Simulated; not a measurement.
Species: the gallium ion Ga+. Configuration: [Ar] 3d10 4s1 4f1 (not the ground configuration).

All-electron calculation, Dirac Kohn-Sham, PBE, spin-unpolarised, spherical densities, point nucleus; open shells fill j = l - 1/2 first. Program: a radial shooting solver on a logarithmic mesh with Libxc functionals.

Energy parts (eV):
total: -52876.119
kinetic: 53927.202
electron-nucleus: -127102.931
Hartree: 22344.055
exchange-correlation: -2044.445

Orbitals (lengths in bohr, moments of r in powers of bohr; <r^-3> diverges for s and p1/2; r(90%) holds 90 % of the orbital's charge):
| orbital | occ. | eigenvalue (eV) | r(90%) | <r> | <r^-3> |
|---|---|---|---|---|---|
| 1s1/2 | 2 | -10244.16 | 0.0868 | 0.04860 | - |
| 2s1/2 | 2 | -1278.588 | 0.337 | 0.2176 | - |
| 2p1/2 | 2 | -1133.770 | 0.308 | 0.1883 | - |
| 2p3/2 | 4 | -1106.111 | 0.313 | 0.1918 | 860.7 |
| 3s1/2 | 2 | -164.9420 | 0.977 | 0.6518 | - |
| 3p1/2 | 2 | -118.1370 | 1.04 | 0.6719 | - |
| 3p3/2 | 4 | -114.5143 | 1.05 | 0.6826 | 113.6 |
| 3d3/2 | 4 | -36.1624 | 1.36 | 0.7947 | 12.02 |
| 3d5/2 | 6 | -35.6964 | 1.37 | 0.8004 | 11.69 |
| 4s1/2 | 1 | -22.6215 | 3.09 | 2.083 | - |
| 4f5/2 | 1 | -2.4858 | 12.5 | 8.745 | 0.003382 |
| 4f7/2 | 0 | -2.4858 | 12.5 | 8.745 | 0.003382 |

The highest occupied level is 4f5/2 at -2.486 eV. The density falls to 0.001 e/bohr^3 at r = 3.36 bohr. Summed over all electrons, <r^2> = 102.5 bohr^2, which gives a Langevin (diamagnetic) susceptibility term of -81.2 x 10^-6 cm^3/mol.

Run time: the calculation behind this took 0.12 s of wall time on one thread (processor not recorded).
